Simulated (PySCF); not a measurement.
BaF$_{2}$, singlet, geometry from GFN2-xTB (such geometries of metal compounds can be far from the true shape) (core potentials on Ba).

Here is a job for PySCF.
```python
from pyscf import gto, scf

mol = gto.Mole()
mol.atom = '''
    Ba    0.18650156    0.20127267    0.18654445
    F    -0.80048008    0.58592680   -1.66796607
    F    -0.35997410   -1.83829010    0.50724504
'''
mol.basis = 'def2-sv(p)'
mol.ecp = {'Ba': 'def2-sv(p)'}
mol.verbose = 4
mol.build()

mf = scf.RHF(mol)
mf.kernel()
```

What is the computed Mulliken (on the basis functions themselves) charges in atom order (HF/def2-SV(P) run with PySCF)?

Ba1 1.34, F2 -0.67, F3 -0.67

Estimate the number of basis functions that HF/def2-SV(P) returns for this input.

58

Predict the HOMO energy from HF/def2-SV(P).

-12.74 eV

What dipole moment does HF/def2-SV(P) give?

8.49 D

Give the nuclear repulsion energy at the level HF/def2-SV(P).

57.6409 Eh

What HOMO-LUMO gap does HF/def2-SV(P) give?

12.65 eV
